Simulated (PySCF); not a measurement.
Two species compared at the same levels of theory.

First species: C5H8Si.
InChI=1S/C5H8Si/c1-6-4-2-3-5-6/h2-6H,1H3

Second species: C6H4N4.
SMILES: `C=CC1=NN=CC(C#N)=N1`

Levels: CAM-B3LYP/def2-SVPD for dipole moment, HOMO energy, LUMO energy, HOMO–LUMO gap, static isotropic polarisability and electronic spatial extent ⟨r²⟩ about the centre of nuclear charge; TDDFT CAM-B3LYP/def2-SVPD for lowest singlet excitation; TDA CAM-B3LYP/def2-SVPD for lowest triplet excitation (Tamm–Dancoff); GFN2-xTB for rotational constant A and rotational constant C. Geometries: GFN2-xTB. All species are isolated and taken at one optimised geometry, non-relativistic unless stated. Electronic properties by PySCF.

Dipoles, sizes and rotational constants follow the conformer. The torsions of the flexible species, by atom-mapped SMILES:
- `[CH2:1]=[CH:2][c:3]1[n:4][n:5][cH:6][c:7]([C:8]#[N:9])[n:10]1`: C1–C2–C3–N4 180°

Values for the first species:

```
Dipole moment                                                     : 0.50 D
HOMO energy                                                       : -7.84 eV
LUMO energy                                                       : -0.29 eV
HOMO–LUMO gap                                                     : 7.55 eV
Lowest singlet excitation                                         : 4.41 eV
Lowest triplet excitation (Tamm–Dancoff)                          : 2.64 eV
Static isotropic polarisability                                   : 80.6 au
Electronic spatial extent ⟨r²⟩ about the centre of nuclear charge : 704 bohr²
Rotational constant A                                             : 5.482 GHz
Rotational constant C                                             : 1.949 GHz
```

Problem. Estimate the same properties for the second species, and the change in each.

Solution. 
```csv
property,first,second,second less first
dipole moment,0.50 D,1.85 D,+1.35 D
HOMO energy,-7.84 eV,-8.94 eV,-1.10 eV
LUMO energy,-0.29 eV,-2.07 eV,-1.78 eV
HOMO–LUMO gap,7.55 eV,6.87 eV,-0.68 eV
lowest singlet excitation,4.41 eV,2.89 eV,-1.52 eV
lowest triplet excitation (Tamm–Dancoff),2.64 eV,2.22 eV,-0.42 eV
static isotropic polarisability,80.6 au,96.6 au,+16.0 au
electronic spatial extent ⟨r²⟩ about the centre of nuclear charge,704 bohr²,1427 bohr²,+723 bohr²
rotational constant A,5.482 GHz,2.417 GHz,-3.065 GHz
rotational constant C,1.949 GHz,0.746 GHz,-1.203 GHz
```

On the first: No computed singlet falls in the visible range (750 to 380 nm, 1.65 to 3.26 eV); S1 lies 1.15 eV above its blue end. The 8 singlets span 4.41 to 7.47 eV, and their oscillator strengths add up to 0.28.

On the second: The principal polarisabilities are 52.4, 105.0 and 132.4 au; their mean is the isotropic value. GFN2-xTB frequencies show an imaginary mode (32i cm⁻¹), so this geometry is no minimum at that level.

Cost: of two timed runs behind this (TDDFT CAM-B3LYP/def2-SVPD; inputs of 14 atoms), the shorter needed 45 s of wall time and the longer 81 s, on one thread of Arm Neoverse V1 (where recorded). Some hosts were shared with other jobs.
